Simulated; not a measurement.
Input:
A basis named .json is the Basis Set Exchange file of that set.

Input:
```yaml
crystal:
  periodic: [false, false, false]
  atoms:
    - {symbol: S, position_ang: [-1.27126078, -0.27002223, -0.00852405]}
    - {symbol: S, position_ang: [0.62485943, -0.25329308, 0.00830410]}
    - {symbol: O, position_ang: [1.29280268, 1.04663060, 0.00043989]}
basis:
  gaussian:
    orbitals: aug-cc-pV_Q+d_Z.json
    fitting: {mean_field: def2-universal-jkfit, correlation: aug-cc-pVQZ-RIFIT.json}
magnetization: {spin_polarized: true, initial_magnetization: 2}
correlation: {method: mp2, electrons: outside_noble_gas}
```

Question: Which total energy does the run end on?

Answer: -870.49883 Eh (RI-MP2/aug-cc-pV(Q+d)Z). The basis has 258 functions.

This state (charge 0, triplet) is run at the relaxed geometry of the species with charge 0 and multiplicity 1, and is a spin state other than that species' own.
